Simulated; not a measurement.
Reactions of CH$_{2}$BrCl, SMILES `ClCBr`.

Gas-phase electronic energies from the program, PBE0-D4/def2-TZVP geometries. CCSD(T)/CBS is the MP2 limit (def2-TZVPP, def2-QZVPP) plus CCSD(T) − MP2 in def2-TZVPP, frozen cores. This one scheme is used for every species. No spin–orbit coupling; open shells (•) take unrestricted orbitals. For Br outer-core shells are correlated without core-valence functions, which leaves a few kJ/mol of doubt a bond. Scalar relativity is left out up to krypton. Each species was taken in one conformer, which may not be the lowest.

Q: Order these by ΔE at CCSD(T)/CBS, lowest first. (Estimate.)
A. `ClCBr` + `BO` → `OBCBr` + HCl
B. `ClCBr` + `CCCCCC` → `CCCCCCCBr` + HCl
C. `ClCBr` + `F[C](F)F`• → `Cl[CH]Br`• + `FC(F)F`

A: A (-21.2 kcal/mol), B (-12.3 kcal/mol), C (-9.9 kcal/mol).

Largest T1 diagnostic: 0.014, for `F[C](F)F`•.

Wall-clock times of runs on species here: CCSD(T)/def2-QZVPP single point (3 runs), 0.95 to 44 s each. They ran on 2 to 4 threads of Arm Neoverse V2 (where recorded). Some shared hosts; development build.
